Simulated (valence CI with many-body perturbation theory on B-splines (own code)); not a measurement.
## Level structure of Rf²²⁺

Calculated by relativistic CI+MBPT: four valence electrons over a frozen Dirac-Fock core [Xe] 4f14 5d10, radial functions for each j: 7 s, 7 p, 7 d, 7 f, 4 g, 2 h, with the one-electron correlation potential Σ1 (screened to all orders), the two-electron term Σ2, the three-electron term Σ3, Breit, model QED; selected single and double excitations, second order for the rest, scaled by the run's own slope (own B-spline code, finite nucleus).

No measured levels were compared; by estimate terms of the open shell hold to a few per cent of their energy, and close levels can change places; configurations with another count of f electrons can be misplaced by thousands of cm⁻¹. The start configuration was taken from a lighter ion of the sequence.

Levels 91 to 135 of 209, with energies above the lowest level, (5f5/2^2 6s^2) J=4. "Leading %" is the weight of the configuration and term that name the level; weights of strongly mixed levels are sums over their largest components and can fall short. In the jj column 3d3/2^4 stands for four electrons in 3d with j = 3/2. Lifetimes count E1, E2, E3, M1 and M2 decay at the calculated energies, and are blank where another channel may lead or the interval is too uncertain; long ones can be off by a factor of two.

```csv
No.,Configuration,Term,J,E (cm⁻¹),Leading %,Lifetime,g,Leading jj
91,5f4,3F,2,235930,34,215 ns,0.867,5f5/2^4 (94 %)
92,5f3 6s,1G°,4,236120,64,340 ns,1.020,5f5/2 5f7/2^2 6s (57 %)
93,5f 6s2 6p,3D,3,237900,51,10.0 μs,1.193,5f7/2 6s^2 6p1/2 (99 %)
94,5f3 6s,3D°,3,239020,50,179 ns,1.195,5f7/2^3 6s (58 %)
95,5f3 6s,1H°,5,239380,38,247 ns,1.065,5f7/2^3 6s (88 %)
96,5f 6s2 6p,3G,4,242520,42,7.66 μs,1.086,5f7/2 6s^2 6p1/2 (99 %)
97,5f4,5I,5,243590,79,9.50 μs,0.928,5f5/2^3 5f7/2 (90 %)
98,5f3 6s,1D°,2,244940,44,278 ns,0.981,5f7/2^3 6s (56 %)
99,5f4,5I,4,255950,26,565 ns,0.984,5f5/2^3 5f7/2 (81 %)
100,5f4,5I,6,256970,54,2.95 μs,1.003,5f5/2^3 5f7/2 (73 %)
101,5f4,5F,1,257200,67,586 ns,0.203,5f5/2^3 5f7/2 (95 %)
102,5f4,3K,7,262430,37,2.15 μs,1.020,5f5/2^3 5f7/2 (84 %)
103,5f4,5F,3,262670,39,415 ns,1.035,5f5/2^3 5f7/2 (95 %)
104,5f4,5G,2,263620,45,333 ns,0.723,5f5/2^3 5f7/2 (94 %)
105,5f4,5G,3,265270,48,299 ns,1.009,5f5/2^3 5f7/2 (96 %)
106,5f4,3K,8,265850,26,1.16 μs,1.028,5f5/2^3 5f7/2 (91 %)
107,5f2 6s 6p,5I°,4,268920,56,1.54 ns,0.726,5f5/2^2 6s 6p1/2 (96 %)
108,5f4,5S,2,269070,33,1.14 μs,1.449,5f5/2^3 5f7/2 (86 %)
109,5f4,3P,0,270710,51,821 ns,,5f5/2^4 (89 %)
110,5f3 6s,3F°,2,271310,87,105 ns,0.712,5f5/2 5f7/2^2 6s (61 %)
111,5f3 6s,3F°,3,273110,70,103 ns,1.067,5f5/2 5f7/2^2 6s (48 %)
112,5f3 6s,3F°,4,273800,67,20.3 ns,1.195,5f7/2^3 6s (73 %)
113,5f4,3G,5,275130,29,273 ns,1.110,5f5/2^3 5f7/2 (81 %)
114,5f4,3K,6,281480,49,1.02 μs,0.962,5f5/2^2 5f7/2^2 (80 %)
115,5f4,5F,4,281990,38,201 ns,1.191,5f5/2^3 5f7/2 (63 %)
116,5f3 6s,1F°,3,283950,76,24.6 ns,1.004,5f7/2^3 6s (56 %)
117,5f2 6s 6p,5G°,2,284410,53,2.57 ns,0.576,5f5/2^2 6s 6p1/2 (92 %)
118,5f4,5I,7,287320,52,2.34 μs,1.041,5f5/2^2 5f7/2^2 (75 %)
119,5f2 6s 6p,5I°,5,290010,37,250 ps,0.956,5f5/2^2 6s 6p1/2 (88 %)
120,5f4,5I,8,291790,39,1.34 μs,1.077,5f5/2^2 5f7/2^2 (81 %)
121,5f4,5D,1,291910,72,574 ns,1.494,5f5/2^3 5f7/2 (92 %)
122,5f4,5G,4,293180,36,174 ns,1.119,5f5/2^3 5f7/2 (60 %)
123,5f4,3H,4,294240,32,287 ns,1.025,5f5/2^2 5f7/2^2 (82 %)
124,5f4,5F,2,295510,41,275 ns,1.113,5f5/2^2 5f7/2^2 (86 %)
125,5f4,3G,3,296780,45,271 ns,0.940,5f5/2^2 5f7/2^2 (94 %)
126,5f4,5G,5,296980,38,359 ns,1.168,5f5/2^2 5f7/2^2 (60 %)
127,5f4,5F,5,298280,33,297 ns,1.096,5f5/2^2 5f7/2^2 (68 %)
128,5f2 6s 6p,5H°,3,298320,41,232 ps,0.685,5f5/2^2 6s 6p1/2 (94 %)
129,5f4,3F,2,298660,29,306 ns,1.196,5f5/2^2 5f7/2^2 (77 %)
130,5f4,3H,6,299840,35,228 ns,1.137,5f5/2^3 5f7/2 (68 %)
131,5f4,5D,3,300440,33,143 ns,1.239,5f5/2^2 5f7/2^2 (58 %)
132,5f4,3P,1,300520,62,254 ns,1.026,5f5/2^2 5f7/2^2 (94 %)
133,5f2 6s 6p,3G°,4,301570,26,228 ps,0.993,5f5/2^2 6s 6p1/2 (92 %)
134,5f2 6s 6p,5G°,3,304380,45,260 ps,0.978,5f5/2^2 6s 6p1/2 (76 %)
135,5f4,3M,9,304650,70,1.34 μs,1.039,5f5/2^2 5f7/2^2 (99 %)
```

Where two levels of one J and parity lie close, their mixing, g and order are uncertain.

Run time: the calculation behind this took 6.7 min of wall time on one thread of Intel Xeon at 2.3 GHz. The host was shared, so the time is rough.
